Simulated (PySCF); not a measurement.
C₂H₄F₂Si, SMILES C=C(F)[SiH2]F. Atoms are numbered in the order given.

```xyz
9

C     -1.3904     1.2054     0.0000
C     -0.0990     0.8658     0.0000
F      0.8647     1.8264     0.0000
Si     0.5981    -0.8797     0.0000
F     -0.6855    -1.8856     0.0000
H     -2.1486     0.4205     0.0000
H     -1.7097     2.2511     0.0000
H      1.4046    -1.1243    -1.2187
H      1.4046    -1.1243     1.2187
```
Charge 0, spin multiplicity 1.

Geometry optimised at TPSSh-D3(BJ)/def2-SVP. The structure was generated by enumeration, and PubChem lists no compound with its InChIKey, so it may never have been made. The values are those of a single conformer.

Method: CAM-B3LYP/def2-TZVP (PySCF).

ESP charges are fitted to the potential on shells at 1.4 to 2.0 van der Waals radii. Atomic charges (e):

```csv
atom,ESP fit,IAO,Löwdin,meta-Löwdin
C1,-0.53,-0.34,-0.20,-0.28
C2,0.20,-0.01,-0.41,0.04
F3,-0.19,-0.29,0.15,-0.28
Si4,0.44,1.13,0.28,0.96
F5,-0.26,-0.54,-0.02,-0.51
H6,0.22,0.17,0.14,0.14
H7,0.24,0.17,0.13,0.14
H8,-0.06,-0.15,-0.04,-0.11
H9,-0.06,-0.15,-0.04,-0.11
```

Give the Mayer and Wiberg (Löwdin basis) orders of the bonds. (An estimate is asked for; the answer gives what the named calculation found.)


| bond | Mayer | Wiberg |
|---|---|---|
| C1–C2 | 1.82 | 2.15 |
| C2–F3 | 0.97 | 1.68 |
| C2–Si4 | 0.98 | 1.06 |
| Si4–F5 | 1.06 | 1.67 |
| C1–H6 | 0.94 | 0.87 |
| C1–H7 | 0.95 | 0.88 |
| Si4–H8 | 0.95 | 0.94 |
| Si4–H9 | 0.95 | 0.94 |
